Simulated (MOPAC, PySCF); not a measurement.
The metal is changed in M(amd)2. Isolated molecules, 0 K electronic values unless said otherwise. One relaxed conformer stands for each flexible species; it need not be the lowest. Multiplicities are imposed; where one is given, others were not computed.

Quantity: adiabatic spin-state energy, in eV. Semi-empirical values (MOPAC) are differences of heats of formation.

Level 1: TPSSh-D3(BJ)/def2-TZVP // PBE-D3(BJ)/def2-SVP (PySCF)
Level 2: B3LYP/LANL2DZ // PBE-D3(BJ)/def2-SVP (PySCF)
Level 3: PM7 // PBE-D3(BJ)/def2-SVP (MOPAC)

| species | level 2 | level 3 |
|---|---|---|
| [Fe(formamidinato)2]: multiplicity 5 minus multiplicity 3 | -0.78 | 0.372 |
| [Mn(formamidinato)2]: multiplicity 4 minus multiplicity 2 | -2.14 | -0.125 |
| [Mn(formamidinato)2]: multiplicity 6 minus multiplicity 2 | -3.21 | 1.36 |
| [Ni(formamidinato)2]: multiplicity 3 minus multiplicity 1 | -0.210 | -1.05 |

Question: What does level 1 give for each?

Answer: 
- [Fe(formamidinato)2]: multiplicity 5 minus multiplicity 3: -0.126
- [Mn(formamidinato)2]: multiplicity 4 minus multiplicity 2: -1.07
- [Mn(formamidinato)2]: multiplicity 6 minus multiplicity 2: -1.96
- [Ni(formamidinato)2]: multiplicity 3 minus multiplicity 1: 0.191
